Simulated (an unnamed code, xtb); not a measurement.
System: tetrachlorogermane, GeCl₄, net charge 0, singlet state. SMILES: [Cl][Ge]([Cl])([Cl])[Cl]

Atoms: Cl1, Ge2, Cl3, Cl4, Cl5. Bonds: Cl1-Ge2, Ge2-Cl3, Ge2-Cl4, Ge2-Cl5.

Optimised bond lengths (Å) and angles (degrees) at several levels: GFN1-xTB with xtb; HF/def2-TZVP with the unnamed code; r2SCAN/def2-TZVP with the unnamed code.

```
coordinate   GFN1-xTB  HF/def2-TZVP  r2SCAN/def2-TZVP
-----------  --------  ------------  ----------------
Cl1-Ge2         2.110         2.114             2.120
Ge2-Cl3         2.110         2.114             2.120
Cl1-Ge2-Cl3     109.5         109.5             109.5
```
